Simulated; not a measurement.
Molecule: I2, charge 1, multiplicity 2. 
Coordinates optimised at B3LYP-D3(BJ)/def2-TZVP:
SMILES: I[I+]
```xyz
2

I      0.0000     0.0000    -1.3034
I      0.0000     0.0000     1.3034
```
Charge +1, spin multiplicity 2.

Quantity: vertical ionisation energy (to the triplet state of charge +2; each state is the SCF solution reached for its spin; for the triplet the Hartree-Fock reference is unstable and T1 is 0.019; for the doublet the Hartree-Fock reference is unstable and T1 is 0.014), in eV. Open shells are spin-unrestricted. No spin-orbit coupling. Past Kr the def2 sets carry scalar-relativistic core potentials. 

```
level             program  vertical ionisation energy (eV)
----------------  -------  -------------------------------
SVWN5/def2-TZVPD  unnamed                            15.63
B3LYP/def2-TZVPD  unnamed                            15.62
PBE0/def2-TZVPD   unnamed                                …
```

Question: Fill in the missing entries.

Answer: 
- PBE0/def2-TZVPD, vertical ionisation energy (eV): 15.65
